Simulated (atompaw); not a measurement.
Pseudopotential generation for silicon: PAW (atompaw), PBEsol, non-relativistic.

* Element: silicon
* Generator: atompaw 4.2.0.5
* Type: PAW
* Functional: PBEsol
* Relativity: non-relativistic
* Frozen core: [Ne]
* Valence charge: 4
* Reference configuration: 3s2 3p1.5 (charge +0.5)
* Partial waves: 3s (bound): rc 2.20 bohr; 3s channel at -0.65 Ry: rc 1.85 bohr; 3p (bound): rc 2.20 bohr; 3p channel at -0.05 Ry: rc 2.20 bohr
* Local potential: vpsmatchnc scheme with l = 2 at 0 Ry, radius 1.55 bohr
* Core correction: smooth core density matched at 1.60 bohr
* Augmentation charge: sinc compensation charge, radius 1.95 bohr; PAW radius 2.20 bohr; waves and projectors: custom polynom vanderbiltortho

Task: Does the generator finish with these settings?

Result: No. atompaw 4.2.0.5 stopped with "atompaw: The overlap operator has at least one negative eigenvalue!": the overlap operator built from these waves and projectors is not positive definite.

The atompaw run behind this lasted 0.1 s of wall time on one thread (processor not recorded).
